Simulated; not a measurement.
`[F][GeH]([Cl])[GeH3]` + `OC(F)(F)F` → `FC(F)(F)[O][GeH3]` + `[F][GeH2][Cl]` at 400 K and 1 bar (cleavage of the Ge–Ge bond).

Calculated with an electronic-structure code (gas phase, PBE0-D4/def2-TZVP geometries, no zero-point term in ΔE). CCSD(T)/CBS adds triple-zeta CCSD(T) − MP2 to the extrapolated MP2 energy (def2 sets, frozen cores). For Ge outer-core shells are correlated without core-valence functions, which leaves a few kJ/mol of doubt a bond. Scalar relativity is left out up to krypton. Each species was taken in one conformer, which may not be the lowest.

```tsv
species	CCSD(T)/CBS energy (Eh)	H − E (kJ/mol)	S (J/(mol·K))
`[F][GeH]([Cl])[GeH3]`	-4714.27861	126.0	406.8
`OC(F)(F)F`	-413.21409	98.5	312.1
`FC(F)(F)[O][GeH3]`	-2490.53861	144.6	395.4
`[F][GeH2][Cl]`	-2636.95386	72.2	315.0
```

H − E and S are ideal-gas, rigid-rotor, harmonic terms from PBE0-D4/def2-TZVP, for one conformer and one mirror image of each species. 1 Eh = 2625.50 kJ/mol, R = 8.31446 J/(mol·K).

Q: By hand: ΔE, ΔH, ΔS and ΔG.

A: ΔE = (-2490.53861) + (-2636.95386) − (-4714.27861) − (-413.21409) = 0.00023 Eh = 0.6 kJ/mol. Δ(H − E) = 144.6 + 72.2 − 126.0 − 98.5 = -7.7, so ΔH = -7.1 kJ/mol. ΔS = 395.4 + 315.0 − 406.8 − 312.1 = -8.5 J/(mol·K). ΔG = -7.1 − 400 × (-8.5)/1000 = -3.7 kJ/mol.

Q: By hand: the equilibrium constant, and the temperature at which ΔG would vanish if ΔH and ΔS stayed fixed.

A: log₁₀ K = −ΔG/(RT ln 10) = 0.5. ΔG = 0 at ΔH/ΔS = 835 K, though so small a ΔH makes that figure unsure.

TΔS isn't small against ΔH here. The sign of ΔG lies within the doubt. A doubt of 5 kJ/mol in ΔE shifts log₁₀ K by 0.7 here. Other conformers and mirror images would add mixing entropy, several J/(mol·K) or more a flexible species. Modes under 60 cm⁻¹, often nearly free rotors, make the harmonic entropy too high. These are equilibria of isolated gas molecules and say nothing of rates. Largest T1 diagnostic: 0.012 (customary marks: 0.02 for closed shells, 0.045 for open ones).

Wall times of runs on species here (5 to 9 atoms): PBE0-D4/def2-TZVP relaxation (4 runs), 13 to 54 s each; PBE0-D4/def2-TZVP vibrational analysis (4 runs), 28 s to 3.1 min each. They ran on 2 to 4 threads of Arm Neoverse V1 (where recorded). Some hosts were shared with other jobs. The program was a development build.
